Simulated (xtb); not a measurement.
Intended: Cl$_{6}$Ga$_{2}$, singlet, at a GFN2-xTB geometry (such geometries of metal compounds can be far from the true shape), GFN2-xTB run with xtb.

xtb was given this input:
```
$ xtb mol.xyz --gfn 2 --chrg 0 --uhf 0 --json

# file mol.xyz
8

Ga    1.62364379    0.00011826    0.00217099
Ga   -1.62364379   -0.00011826   -0.00217099
Cl   -0.00012367    1.64164477    0.00306662
Cl    2.57654889   -0.00326780    1.85325519
Cl    2.58149517    0.00364351   -1.84635832
Cl    0.00012367   -1.64164477   -0.00306662
CI   -2.58149517   -0.00364351    1.84635832
Cl   -2.57654889    0.00326780   -1.85325519
```

The log (banner, timings and long lists left out):

```
########################################################################
[ERROR] Program stopped due to fatal error
-2- reading geometry input 'mol.xyz' failed
-1- Error: Cannot map symbol to atomic number
 --> mol.xyz:9:1-2
  |
9 | CI   -2.58149517   -0.00364351    1.84635832
  | ^^ unknown element
  |
########################################################################
```

Problem. What went wrong, and how is it mended?

Solution. The element symbol of atom 7 was typed as CI. The program stops before any SCF cycle: `-1- Error: Cannot map symbol to atomic number`. Mend: type Cl.
```diff
-CI   -2.58149517   -0.00364351    1.84635832
+Cl    -2.58149517    -0.00364351     1.84635832
```
The mended run converges to -30.14162 Eh.
